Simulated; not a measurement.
A set of 12 reactions (ligand exchange), with CCSD(T)/CBS values in kJ/mol:

| reaction | ΔE |
| --- | --- |
| `CBB(N)Br` + CH₃OH → `COB(N)Br` + `BC` | -127.9 |
| `[NH2][Sc]([Cl])[O][SiH3]` + `O[SiH3]` → `[SiH3][O][Sc]([Cl])[O][SiH3]` + NH₃ | -97.2 |
| `O=C=[N][Hf]([Cl])([Cl])[Cl]` + H₂Se → `[Cl][Hf]([Cl])([Cl])[SeH]` + `N=C=O` | 35.7 |
| `N=C([SiH3])I` + `N[SiH](N)O` → `N[SiH](N)O[SiH3]` + `N=CI` | -100.7 |
| `[SiH3]O[SiH]([SiH3])Cl` + H–F → `F[SiH](Cl)O[SiH3]` + SiH₄ | -160.4 |
| `C=NC(F)[SiH3]` + `[GaH2][SeH]` → `[SiH3][Se][GaH2]` + `C=NCF` | -85.7 |
| `C[Si](C)(C)[CH2][In]([Cl])[Cl]` + `N=C=O` → `O=C=[N][In]([Cl])[Cl]` + `C[Si](C)(C)C` | -31.0 |
| `N[SiH](O)CO` + H₂S → `OC[SiH](O)S` + NH₃ | -5.2 |
| `N[SiH](S)I` + H–F → `N[SiH](F)S` + HI | -55.5 |
| `CC[N]([GeH3])[SiH](C)C` + `O[SiH3]` → `C[SiH](C)O[SiH3]` + `CC[NH][GeH3]` | -55.1 |
| `BC(=C)[O][InH2]` + `C[NH][GeH3]` → `C[N]([GeH3])[InH2]` + `BC(=C)O` | 5.6 |
| `CCC([SiH3])Cl` + `[OH][SnH3]` → `[SiH3][O][SnH3]` + `CCCCl` | -117.6 |

Isolated molecules relaxed with PBE0-D4/def2-TZVP; ΔE leaves out vibrations. CCSD(T)/CBS adds triple-zeta CCSD(T) − MP2 to the extrapolated MP2 energy (def2 sets, frozen cores). This one scheme is used for every species. DFT in def2-TZVPP. B3LYP here is the variant with VWN-RPA as its local correlation; programs differ in this. def2 core potentials past Kr. For Br, Ga, Ge, Hf, I, In, Sc, Se, Sn outer-core shells are correlated without core-valence functions, which leaves a few kJ/mol of doubt a bond. Scalar relativity is left out up to krypton. Each species was taken in one conformer, which may not be the lowest.

Q: Give the mean, mean absolute and largest difference (level minus CCSD(T)/CBS, kJ/mol) for: PBE-D4, r2SCAN-D4, PBE0-D4, B3LYP-D4, ωB97X-V, B2PLYP, r2SCAN, PBE0, B3LYP, HF/def2-TZVPP, MP2/def2-TZVPP, SCS-MP2/def2-QZVPP, HF/CBS(def2), CCSD/CBS(def2). (Estimate.)

A: Computed: 
| level | mean | mean absolute | largest |
| --- | --- | --- | --- |
| PBE-D4 | 7.7 | 9.7 | 21.8 |
| r2SCAN-D4 | 0.2 | 3.4 | -8.1 |
| PBE0-D4 | 4.0 | 5.2 | 15.4 |
| B3LYP-D4 | 0.6 | 3.9 | -8.8 |
| ωB97X-V | -0.5 | 4.8 | -12.0 |
| B2PLYP | -3.2 | 7.1 | -14.5 |
| r2SCAN | -0.5 | 4.1 | -9.5 |
| PBE0 | 2.0 | 5.1 | 9.2 |
| B3LYP | -3.0 | 9.5 | -20.1 |
| HF/def2-TZVPP | -14.1 | 22.8 | -40.7 |
| MP2/def2-TZVPP | -1.1 | 2.7 | -7.0 |
| SCS-MP2/def2-QZVPP | -3.4 | 4.5 | -11.9 |
| HF/CBS(def2) | -15.1 | 24.1 | -41.7 |
| CCSD/CBS(def2) | -1.9 | 3.3 | -5.3 |

The largest T1 diagnostic in the set is 0.018, for `N=C=O` (customary mark 0.02).

CCSD(T)/CBS is a level of theory with its own doubt, and the functionals carry their triple-zeta basis error, so these figures describe this set and don't rank the functionals.

Wall times of runs on species here (2 to 22 atoms): PBE-D4/def2-TZVPP single point (44 runs), 0.2 to 20 s each on 2 to 5 threads, plus one NVIDIA H100 GPU for 7 of the runs; B3LYP-D4/def2-TZVPP single point (44 runs), 0.25 to 39 s each on 2 to 5 threads, plus one NVIDIA H100 GPU for 7 of the runs; MP2/def2-QZVPP single point (34 runs), 3.1 to 74 s each on 2 to 5 threads, plus one NVIDIA H100 GPU for 9 of the runs; PBE0-D4/def2-TZVP vibrational analysis (37 runs), 1.2 s to 6.5 min each on 2 to 4 threads, plus one NVIDIA H100 GPU for 3 of the runs. They ran on various AMD EPYC, Arm Neoverse and Intel Xeon processors (where recorded). Some hosts and some GPUs were shared with other jobs. The program was a development build.
